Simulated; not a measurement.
**Nudged elastic band run: CH₅B₂Cl**

The input (input.yaml):

```yaml
crystal:
  periodic: [false, false, false]
  atoms:
    - { symbol: B, position_ang: [-0.415594, 1.439479, -0.65262] }
    - { symbol: B, position_ang: [-0.082693, -0.176516, -0.395031] }
    - { symbol: C, position_ang: [0.360324, -0.93874, 0.895841] }
    - { symbol: Cl, position_ang: [-0.231102, -1.087988, -1.931636] }
    - { symbol: H, position_ang: [-1.543718, 1.871327, -0.58918] }
    - { symbol: H, position_ang: [0.443811, 2.225022, -0.978596] }
    - { symbol: H, position_ang: [0.040927, -1.993052, 0.910013] }
    - { symbol: H, position_ang: [1.468554, -0.942434, 0.895729] }
    - { symbol: H, position_ang: [0.047891, -0.443398, 1.828581] }
basis:
  gaussian: { orbitals: def2-SVP }
hamiltonian:
  xc: b3lyp
  dispersion: d4
neb:
  order_check: false
  images: 9
  f_tol: 0.05
  max_iterations: 44
  initial_path: idpp
  final_atoms:
    - { symbol: B, position_ang: [-0.41139092, 1.44061871, -0.65428524] }
    - { symbol: B, position_ang: [-0.08800784, -0.17605817, -0.39071815] }
    - { symbol: C, position_ang: [0.35995355, -0.94054183, 0.89665816] }
    - { symbol: Cl, position_ang: [-0.25202042, -1.08695378, -1.92674114] }
    - { symbol: H, position_ang: [0.45346958, 2.21779261, -0.98750854] }
    - { symbol: H, position_ang: [-1.53641471, 1.87978133, -0.59053527] }
    - { symbol: H, position_ang: [0.05736851, -1.99956422, 0.90268828] }
    - { symbol: H, position_ang: [1.46832771, -0.92611572, 0.90195814] }
    - { symbol: H, position_ang: [0.03711456, -0.45525894, 1.83158476] }
```

Command:

```bash
$ dft run input.yaml --threads 1 --pin off --max-ram 2048MiB --backend cpu --events-out ev --progress --plain --runs-dir out
```

Output, in part (warnings, iteration lines, the closing report on the highest movable image, with atoms numbered from 0):

```
NEB end point (image 0): max|allowed force component| = 1.198e-2 eV/Å (the criterion of neb.relax_end_points is 1.000e-2)
NEB end point (image 10): max|allowed force component| = 1.250e-2 eV/Å (the criterion of neb.relax_end_points is 1.000e-2)
NEB iter   1: max|band force component| = 1.718e0 eV/Å  barrier→ = 0.5178 eV  barrier← = 0.5178 eV  Δτ_max = 0.1514 Å  (283 SCF iters)
NEB iter   2: max|band force component| = 6.284e-1 eV/Å  barrier→ = 0.3846 eV  barrier← = 0.3847 eV  Δτ_max = 0.1991 Å  (264 SCF iters)
NEB iter   3: max|band force component| = 9.103e-1 eV/Å  barrier→ = 0.3582 eV  barrier← = 0.3582 eV  Δτ_max = 0.0972 Å  (256 SCF iters)
NEB iter   4: max|band force component| = 3.526e-1 eV/Å  barrier→ = 0.3552 eV  barrier← = 0.3553 eV  CI = image 5  Δτ_max = 0.0668 Å  (267 SCF iters)
NEB iter   5: max|band force component| = 1.800e-1 eV/Å  barrier→ = 0.3522 eV  barrier← = 0.3522 eV  CI = image 5  Δτ_max = 0.0996 Å  (253 SCF iters)
NEB iter   6: max|band force component| = 9.532e-2 eV/Å  barrier→ = 0.3509 eV  barrier← = 0.3509 eV  CI = image 5  Δτ_max = 0.0546 Å  (269 SCF iters)
NEB iter   7: max|band force component| = 9.663e-2 eV/Å  barrier→ = 0.3490 eV  barrier← = 0.3490 eV  CI = image 5  Δτ_max = 0.0274 Å  (263 SCF iters)
NEB iter   8: max|band force component| = 6.415e-2 eV/Å  barrier→ = 0.3480 eV  barrier← = 0.3480 eV  CI = image 5  Δτ_max = 0.0274 Å  (278 SCF iters)
NEB iter   9: max|band force component| = 5.753e-2 eV/Å  barrier→ = 0.3472 eV  barrier← = 0.3473 eV  CI = image 5  Δτ_max = 0.0274 Å  (268 SCF iters)
NEB iter  10: max|band force component| = 1.103e-1 eV/Å  barrier→ = 0.3466 eV  barrier← = 0.3466 eV  CI = image 5  Δτ_max = 0.0137 Å  (277 SCF iters)
NEB iter  11: max|band force component| = 1.360e-1 eV/Å  barrier→ = 0.3463 eV  barrier← = 0.3463 eV  CI = image 5  Δτ_max = 0.0068 Å  (261 SCF iters)
NEB iter  12: max|band force component| = 5.635e-2 eV/Å  barrier→ = 0.3461 eV  barrier← = 0.3462 eV  CI = image 5  Δτ_max = 0.0137 Å  (206 SCF iters)
NEB iter  13: max|band force component| = 3.479e-2 eV/Å  barrier→ = 0.3458 eV  barrier← = 0.3459 eV  CI = image 5  Δτ_max = 0.0273 Å  (210 SCF iters)
NEB iter  14: max|band force component| = 2.763e-2 eV/Å  barrier→ = 0.3453 eV  barrier← = 0.3454 eV  CI = image 5  Δτ_max = 0.0305 Å  (31 SCF iters)
NEB iter  15: max|band force component| = 6.682e-2 eV/Å  barrier→ = 0.3448 eV  barrier← = 0.3449 eV  CI = image 5  Δτ_max = 0.0547 Å  (31 SCF iters)
NEB iter  16: max|band force component| = 3.237e-2 eV/Å  barrier→ = 0.3445 eV  barrier← = 0.3446 eV  CI = image 5  Δτ_max = 0.0217 Å  (261 SCF iters)
NEB iter  17: max|band force component| = 4.128e-2 eV/Å  barrier→ = 0.3443 eV  barrier← = 0.3443 eV  CI = image 5  Δτ_max = 0.0000 Å  (272 SCF iters)
Total energy: -14988.81355241 eV, -550.8287382682 hartree
Atom 0 at    -0.463279     1.435003    -0.621919 Å, force    -0.006242    -0.001470     0.004795 eV/Å
Atom 1 at    -0.329162    -0.274817    -0.352507 Å, force     0.003014     0.001500    -0.004777 eV/Å
Atom 2 at     0.592943    -0.908262     0.737213 Å, force     0.007399    -0.001719    -0.006624 eV/Å
Atom 3 at    -1.277933    -1.350304    -1.400639 Å, force    -0.001885     0.000329     0.002162 eV/Å
Atom 4 at    -1.167725     1.895524    -1.487462 Å, force     0.001281     0.000623    -0.000890 eV/Å
Atom 5 at     0.151126     2.223559     0.060289 Å, force     0.003119    -0.000034    -0.002541 eV/Å
Atom 6 at     0.518753    -1.999036     0.853469 Å, force    -0.000104     0.000074     0.000939 eV/Å
Atom 7 at     1.640894    -0.650816     0.481651 Å, force    -0.003010     0.000586     0.003943 eV/Å
Atom 8 at     0.422783    -0.417152     1.713006 Å, force    -0.003573     0.000111     0.002993 eV/Å
Dipole moment:     0.160414     0.019677     0.171566 e Å
```

The run converged. The band force fell under the threshold earlier too, but the program's further tests of the path sent the band on. A vibrational analysis at the climbing image gives one clearly imaginary mode, 287i cm⁻¹: a first-order saddle point.

Final band (atoms are numbered from 1 in the order of the input):

```json
{"image": "0", "path coordinate (Å)": "0.00", "energy (kJ/mol)": "0.0", "dihedral H5–B1–B2–Cl4 (°)": "88"}
{"image": "1", "path coordinate (Å)": "0.42", "energy (kJ/mol)": "2.7", "dihedral H5–B1–B2–Cl4 (°)": "75"}
{"image": "2", "path coordinate (Å)": "0.84", "energy (kJ/mol)": "10.7", "dihedral H5–B1–B2–Cl4 (°)": "58"}
{"image": "3", "path coordinate (Å)": "1.26", "energy (kJ/mol)": "21.1", "dihedral H5–B1–B2–Cl4 (°)": "39"}
{"image": "4", "path coordinate (Å)": "1.68", "energy (kJ/mol)": "29.9", "dihedral H5–B1–B2–Cl4 (°)": "19"}
{"image": "5", "path coordinate (Å)": "2.10", "energy (kJ/mol)": "33.2", "dihedral H5–B1–B2–Cl4 (°)": "0"}
{"image": "6", "path coordinate (Å)": "2.67", "energy (kJ/mol)": "27.3", "dihedral H5–B1–B2–Cl4 (°)": "-27"}
{"image": "7", "path coordinate (Å)": "3.23", "energy (kJ/mol)": "13.7", "dihedral H5–B1–B2–Cl4 (°)": "-53"}
{"image": "8", "path coordinate (Å)": "3.79", "energy (kJ/mol)": "2.6", "dihedral H5–B1–B2–Cl4 (°)": "-75"}
{"image": "9", "path coordinate (Å)": "4.35", "energy (kJ/mol)": "0.3", "dihedral H5–B1–B2–Cl4 (°)": "-87"}
{"image": "10", "path coordinate (Å)": "4.92", "energy (kJ/mol)": "0.0", "dihedral H5–B1–B2–Cl4 (°)": "-88"}
```

The run took 5.9 min on 1 thread of Arm Neoverse V2 (shared host), peak memory 0.16 GiB.
